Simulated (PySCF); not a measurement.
Shieldings and the share of exact exchange

Molecule: `N#C/C=[N]\[GeH2][PH2]`, C2H5GeN2P.

Molfile (atoms numbered from 1):
```
C2H5GeN2P
     RDKit          3D

 11 10  0  0  0  0  0  0  0  0999 V2000
    0.8767   -2.7201   -0.7377 N   0  0  0  0  0  0  0  0  0  0  0  0
    1.3342   -1.7298   -0.3456 C   0  0  0  0  0  0  0  0  0  0  0  0
    1.9168   -0.4743    0.1075 C   0  0  0  0  0  0  0  0  0  0  0  0
    1.2892    0.5987    0.3287 N   0  0  0  0  0  0  0  0  0  0  0  0
   -0.5569    0.8786    0.1446 Ge  0  0  0  0  0  4  0  0  0  0  0  0
   -1.8383   -1.0095    0.6083 P   0  0  0  0  0  0  0  0  0  0  0  0
    3.0140   -0.5175    0.2376 H   0  0  0  0  0  0  0  0  0  0  0  0
   -0.8713    1.9516    1.1968 H   0  0  0  0  0  0  0  0  0  0  0  0
   -0.7169    1.4527   -1.2749 H   0  0  0  0  0  0  0  0  0  0  0  0
   -1.9402   -1.4221   -0.7526 H   0  0  0  0  0  0  0  0  0  0  0  0
   -3.0299   -0.2176    0.5595 H   0  0  0  0  0  0  0  0  0  0  0  0
  1  2  3  0
  2  3  1  0
  3  4  2  0
  4  5  1  0
  5  6  1  0
  3  7  1  0
  5  8  1  0
  5  9  1  0
  6 10  1  0
  6 11  1  0
M  END
```

GIAO shieldings (ppm, equivalent atoms averaged) in PySCF 2.14 on the PBE0-D3(BJ)/def2-SVP geometry, basis pcSseg-1, gas phase, non-relativistic:

```csv
functional,exact exchange (%),σ(Ge5)
BLYP,0,1325.7
BP86,0,1339.9
PBE,0,1348.5
B3LYP,20,1376.6
mPW1PW91,25,1403.7
BHandHLYP,50,1453.2
HF,100,1577.2
```

Question: Fit each shielding as a line in the percentage of exact exchange.

Answer: σ(Ge5) = 1337.1 + 2.39 x (rms 7.5 ppm). The functionals also differ in their semilocal parts, which the line can't hold; Hartree–Fock has no correlation at all.

Question: What does the line predict for PBE0 (25 %), and what does the run give?

Answer: σ(Ge5): 1396.8 predicted, 1411.1 computed ppm.

Timing: 8 timed runs behind this (inputs of 11 atoms) needed 11 to 23 s of wall time each (median 16 s), on one thread of Arm Neoverse V1. Among them: HF/pcSseg-1 NMR shielding, 11 s; PBE0/pcSseg-1 NMR shielding, 15 s; BHandHLYP/pcSseg-1 NMR shielding, 15 s; B3LYP/pcSseg-1 NMR shielding, 17 s; BLYP/pcSseg-1 NMR shielding, 23 s; BP86/pcSseg-1 NMR shielding, 23 s. Each time covers all that its run computed. The hosts were shared, so the times are rough.
